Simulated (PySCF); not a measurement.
Delta-SCF ions had no search for a lower state. Excitations are Tamm–Dancoff values on a coarser integration grid. The basis has no diffuse functions, so Rydberg states are missing or too high.

Z-matrix (Å, degrees):
```
In
N 1 2.0322
C 2 1.4351 1 123.08
H 3 1.1012 2 111.43 1 8.41
H 3 1.1111 4 107.12 2 -122.70
H 3 1.1120 4 106.98 5 -113.75
C 2 1.4352 3 113.71 4 179.94
H 7 1.1012 2 111.35 3 177.99
H 7 1.1109 8 106.85 2 122.11
H 7 1.1123 8 107.33 9 113.78
N 1 2.0322 2 119.90 3 -29.85
C 11 1.4351 1 123.09 2 156.10
H 12 1.1012 11 111.43 1 8.51
H 12 1.1111 13 107.12 11 -122.69
H 12 1.1120 13 106.98 14 -113.75
C 11 1.4353 12 113.71 13 179.96
H 16 1.1012 11 111.35 12 178.00
H 16 1.1109 17 106.85 11 122.11
H 16 1.1123 17 107.33 18 113.78
N 1 2.0322 2 119.90 3 156.12
C 20 1.4352 1 123.07 2 -29.90
H 21 1.1012 20 111.43 1 8.61
H 21 1.1111 22 107.12 20 -122.69
H 21 1.1120 22 106.98 23 -113.75
C 20 1.4352 21 113.71 22 179.97
H 25 1.1012 20 111.35 21 177.96
H 25 1.1109 26 106.85 20 122.10
H 25 1.1123 26 107.33 27 113.78
```
Charge 0, multiplicity 1.

Task: Estimate the vertical ionisation energy (Delta-SCF), HOMO, total energy, S1 excitation (TDA), dipole moment, T1 excitation (TDA), LUMO and brightest of the four lowest singlets (TDA) that ωB97X-D3(BJ)/def2-TZVP // PBE0-D3(BJ)/def2-SVP (PySCF) returns for this input.

Result: 
The vertical ionisation energy (Delta-SCF) comes out as 7.65 eV and the HOMO is -8.03 eV. The total energy is -16170.52 eV. The S1 excitation (TDA) comes out as 4.38 eV. The dipole moment is 0.34 D and the T1 excitation (TDA) is 3.98 eV. The LUMO is 1.24 eV and the brightest of the four lowest singlets (TDA) is 5.21 eV.
